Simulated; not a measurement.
Results of a calculation; reference values are marked as such.
All-electron atom: Hs3.25+ in [Rn] 5f14 6d2.25 7s1 7p1.5 (fractional occupations, a model configuration). Code: a radial shooting solver on a logarithmic mesh with Libxc functionals. Model: Dirac Kohn-Sham, PBE, spin-unpolarised, spherical densities, finite nucleus; open shells are shared between the two j in proportion to 2j + 1; Fermi nuclear charge, rms radius 5.97 fm (estimated from 0.836 A^(1/3) + 0.57 fm).

X-ray form factor f0, the Fourier transform of the density (f0(0) = 104.75):

| sin(theta)/lambda (1/angstrom) | f0 (electrons) |
|---|---|
| 0.05 | 103.654 |
| 0.1 | 100.702 |
| 0.15 | 96.628 |
| 0.2 | 92.084 |
| 0.25 | 87.440 |
| 0.3 | 82.854 |
| 0.4 | 74.153 |
| 0.5 | 66.428 |
| 0.6 | 59.873 |
| 0.8 | 49.875 |
| 1 | 42.788 |
| 1.25 | 36.323 |
| 1.5 | 31.316 |
| 2 | 23.474 |

The calculation behind this took 0.3 s of wall time on one thread (processor not recorded).
